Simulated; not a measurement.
Reactions of `CCC(C)F`.

Gas-phase electronic energies from the program, PBE0-D4/def2-TZVP geometries. CBS: MP2 limit from def2 TZ/QZ plus the TZ coupled-cluster correction, frozen cores. This one scheme is used for every species, atoms too. Double bonds are as drawn, so ΔE can hold a change between cis and trans. Functionals use def2-TZVPP. No spin–orbit coupling; open shells (•) take unrestricted orbitals. Spin–orbit coupling would lower the free atoms: a little for C, F. For Ge outer-core shells are correlated without core-valence functions, so the limit isn't a true one: a few kJ/mol of doubt a bond, and 10 to 20 or more in all where bonds break to atoms. Scalar relativity is left out up to krypton. Each species was taken in one conformer, which may not be the lowest.

```json
{"reaction": "`CCC(C)F` + `N/C=C/C=O` → `CN/C=C/C=O` + `CCCF`", "CCSD(T)/CBS(def2) (eV)": "0.48"}
{"reaction": "`CCC(C)F` → `CCC` + `[CH]F`", "CCSD(T)/CBS(def2) (eV)": "4.09"}
{"reaction": "`CCC(C)F` + `C[SiH](S)S` → `CS[SiH](C)S` + `CCCF`", "CCSD(T)/CBS(def2) (eV)": "0.31"}
{"reaction": "`CCC(C)F` + NH₃ → `CC(N)F` + `CC`", "CCSD(T)/CBS(def2) (eV)": "0.07"}
{"reaction": "`CCC(C)F` + `[SiH3][GeH3]` → `C[CH2][GeH2][SiH3]` + `CCF`", "CCSD(T)/CBS(def2) (eV)": "?"}
{"reaction": "`CCC(C)F` → `CCCF` + `[CH2]` (triplet)", "CCSD(T)/CBS(def2) (eV)": "4.71"}
{"reaction": "`CCC(C)F` + H₂S → `CCC(C)S` + H–F", "CCSD(T)/CBS(def2) (eV)": "?"}
{"reaction": "`CCC(C)F` → `CC(C)F` + `[CH2]` (triplet)", "CCSD(T)/CBS(def2) (eV)": "4.52"}
{"reaction": "`CCC(C)F` → 4 C• + F• + 9 H•", "CCSD(T)/CBS(def2) (eV)": "56.98"}
{"reaction": "`CCC(C)F` + `[CH3][GeH]([SH])[Cl]` → `C[S][GeH]([CH3])[Cl]` + `CC(C)F`", "CCSD(T)/CBS(def2) (eV)": "?"}
```

Task: Fill in the missing values. (Estimate.)

Result: the program gave: `CCC(C)F` + `[SiH3][GeH3]` → `C[CH2][GeH2][SiH3]` + `CCF`: -0.02 eV; `CCC(C)F` + H₂S → `CCC(C)S` + H–F: -0.23 eV; `CCC(C)F` + `[CH3][GeH]([SH])[Cl]` → `C[S][GeH]([CH3])[Cl]` + `CC(C)F`: +0.19 eV.

Largest T1 diagnostic: 0.018, for `[CH]F`.

Wall-clock times of runs on species here (2 to 15 atoms): PBE0-D4/def2-TZVPP single point (21 runs), 0.15 to 7 s each on 2 to 4 threads, plus one NVIDIA H100 GPU for 2 of the runs; PBE0-D4/def2-TZVP vibrational analysis (20 runs), 1.2 s to 4.3 min each on 2 to 4 threads, plus one NVIDIA H100 GPU for 2 of the runs. They ran on various AMD EPYC, Arm Neoverse and Intel Xeon processors (where recorded). Some hosts and some GPUs were shared, so the times are rough. The program was a development build.
